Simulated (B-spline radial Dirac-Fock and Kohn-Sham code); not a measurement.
# How the binding energies of Pu⁶⁰⁺ add up

System: plutonium as Pu⁶⁰⁺ in the configuration [Ar] 3d10 4s2 4p4; nuclear rms radius 5.8948 fm (A = 244).

Model: relaxed Dirac-Fock hole states (ΔSCF) with Breit and QED corrections and a finite nucleus. Program: a radial atomic solver. Electron correlation is not included. Energies are counted from the vacuum level. Not every subshell is listed.

All terms are in eV, carry their sign (relaxation lowers the binding energy) and add up to the binding energy; ⟨r⟩ is the mean radius of the orbital in the initial state.

```tsv
subshell	−ε (Koopmans)	relaxation	Breit	QED	binding energy	⟨r⟩ (bohr)
1s	126279.4	-64.35	-519.45	-276.80	?	0.013
2s	26845.3	-24.34	-66.62	-46.62	26707.7	0.055
2p1/2	26014.7	-29.63	-108.54	-4.18	25872.3	0.044
3s	9390.4	-5.11	-14.89	-11.36	9359.0	0.140
3p1/2	9022.6	-6.00	-23.98	-1.40	8991.2	0.131
3d3/2	7424.6	-6.46	-10.99	0.71	7407.9	0.128
3d5/2	7215.2	-5.84	-7.57	0.20	7202.0	0.133
4s	4514.0	-0.62	-5.04	-3.81	4504.5	0.280
4p	4114.4	-0.61	-5.32	-0.57	4107.9	0.300
```

Question: Which binding energy belongs in the row of 1s?

Answer: 125418.8 eV, the sum of the terms in that row (to rounding).

For the deepest level, K (1s), the Breit terms make up -0.414 % of the binding energy, QED -0.221 % and orbital relaxation -0.051 %.

Spin-orbit splittings: 3d 205.8 eV.

Going to the tabulated ground configuration of the next ion removes an electron from N2,3 (4p), computed at 4107.9 eV. NIST lists 3993 ± 10 eV as the ionisation energy of this species (theoretical), -114.88 eV from the computed value. Where a p, d or f shell is open in either ion the computed value averages over both j values and all terms, while the table refers to the lowest levels; that difference holds spin-orbit splitting (largest in heavy or highly charged ions), term energies where several electrons share open shells, and correlation, and it can reach 10 % or more.
